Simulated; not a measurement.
The gradient vanishes at this geometry of InI3 (point group D3h).

```xyz
4

In     0.0001    -0.0001     0.0001
I      2.5108    -0.4526    -0.7717
I     -0.9612    -1.1968     2.1790
I     -1.5496     1.6496    -1.4074
```
Charge 0, spin multiplicity 1.

### Question
Minimum or saddle, according to PBE-D3(BJ)/def2-TZVP with def2 ECPs, restricted?

### Answer
Minimum. Harmonic wavenumbers (cm⁻¹): 44, 44, 61, 140, 219, 219. The finite-difference Hessian keeps the D3 coordination weights fixed.
